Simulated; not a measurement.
The indium ion In+, configuration [Kr] 4d10 5s2. Method: Dirac Kohn-Sham, BLYP, spin-unpolarised, spherical densities, point nucleus; computed with a radial shooting solver on a logarithmic mesh with Libxc functionals.

Spin-orbit splittings of the eigenvalues, e(l+1/2) - e(l-1/2), with zeta = 2 splitting/(2l+1) and mean radii in bohr:

[
 {"shell": "2p", "occ.": "6", "splitting (eV)": "211.0", "zeta (eV)": "140.7", "<r> j=l-1/2": "0.1084", "<r> j=l+1/2": "0.1137"},
 {"shell": "3p", "occ.": "6", "splitting (eV)": "38.10", "zeta (eV)": "25.40", "<r> j=l-1/2": "0.3395", "<r> j=l+1/2": "0.3506"},
 {"shell": "3d", "occ.": "10", "splitting (eV)": "7.807", "zeta (eV)": "3.123", "<r> j=l-1/2": "0.3223", "<r> j=l+1/2": "0.3259"},
 {"shell": "4p", "occ.": "6", "splitting (eV)": "6.680", "zeta (eV)": "4.453", "<r> j=l-1/2": "0.9009", "<r> j=l+1/2": "0.9315"},
 {"shell": "4d", "occ.": "10", "splitting (eV)": "0.8641", "zeta (eV)": "0.3456", "<r> j=l-1/2": "1.170", "<r> j=l+1/2": "1.187"},
 {"shell": "5p", "occ.": "0", "splitting (eV)": "0.4242", "zeta (eV)": "0.2828", "<r> j=l-1/2": "3.121", "<r> j=l+1/2": "3.235"}
]

Timing: the run behind this took 0.2 s of wall time on one thread (processor not recorded).
